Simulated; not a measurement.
Reaction (formal hydrolysis of a Ga–C bond): `O=[CH][GaH][F]` + H₂O → `[OH][GaH][F]` + `C=O`

Isolated molecules relaxed with PBE0-D4/def2-TZVP; ΔE leaves out vibrations. CCSD(T)/CBS adds triple-zeta CCSD(T) − MP2 to the extrapolated MP2 energy (def2 sets, frozen cores). This one scheme is used for every species. Functionals use def2-TZVPP. HSE06 is defined as in plane-wave codes. For Ga outer-core shells are correlated without core-valence functions, which leaves a few kJ/mol of doubt a bond. Scalar relativity is left out up to krypton. Each species was taken in one conformer, which may not be the lowest.

`O=[CH][GaH][F]`:

Cartesian coordinates in Å:
```
O -1.255 0.198 1.592
C -0.958 0.340 0.436
Ga 0.831 -0.325 -0.256
F 1.046 -0.006 -1.975
H -1.668 0.839 -0.264
H 2.004 -1.046 0.468
```

H₂O:

```xyz
3

O     0.056    0.363   -0.129
H    -0.768   -0.129   -0.107
H     0.712   -0.234    0.235
```

`[OH][GaH][F]`:

Cartesian coordinates in Å:
```
O 0.710 0.878 0.657
Ga -0.315 -0.333 -0.132
F -1.482 -0.995 0.986
H 1.369 1.274 0.085
H -0.282 -0.823 -1.596
```

`C=O`:

Cartesian coordinates in Å:
```
C 0.002 -0.004 0.002
O -0.590 0.863 -0.569
H -0.039 -1.061 -0.328
H 0.627 0.202 0.895
```

Problem. Is it downhill or uphill in electronic energy at CCSD(T)/CBS, and by how much? (Estimate.)

Solution. The program gave: Downhill: ΔE = -84.3 kJ/mol.

Problem. What do these levels give: B97M-V, HSE06-D4, CAM-B3LYP-D4, ωB97X-V, PBE, r2SCAN, r2SCAN0, HSE06, RPA@PBE/def2-TZVPP, CCSD/def2-TZVPP, MP2/def2-QZVPP, HF/CBS(def2)? (An estimate is asked.)

Solution. The program gave: B97M-V -85.9, HSE06-D4 -77.1, CAM-B3LYP-D4 -85.1, ωB97X-V -85.4, PBE -73.6, r2SCAN -84.4, r2SCAN0 -85.9, HSE06 -78.4, RPA@PBE/def2-TZVPP -86.2, CCSD/def2-TZVPP -89.3, MP2/def2-QZVPP -91.2, HF/CBS(def2) -99.1 kJ/mol.

Largest T1 diagnostic among the species: 0.016.

At CCSD(T), def2-SVP lies −15.1 kJ/mol from the extrapolated value and def2-TZVPP −3.8 kJ/mol. From BLYP to BHLYP (50 % exact exchange), in def2-TZVPP and without D4, ΔE moves by −10.9 kJ/mol.

Wall-clock times of runs on species here (3 to 6 atoms): HSE06-D4/def2-TZVPP single point (2 runs), 0.45 to 2.2 s each; PBE0-D4/def2-TZVPP single point (4 runs), 0.2 to 3 s each; CAM-B3LYP-D4/def2-TZVPP single point (4 runs), 0.25 to 3.5 s each; CCSD(T)/def2-QZVPP single point (2 runs), 1.4 to 7 s each; CCSD(T)/def2-TZVPP single point (4 runs), 0.3 to 78 s each; PBE0-D4/def2-TZVP vibrational analysis (4 runs), 0.8 to 84 s each. They ran on 2 threads of Arm Neoverse V1 (where recorded). Some hosts were shared with other jobs. The program was a development build.
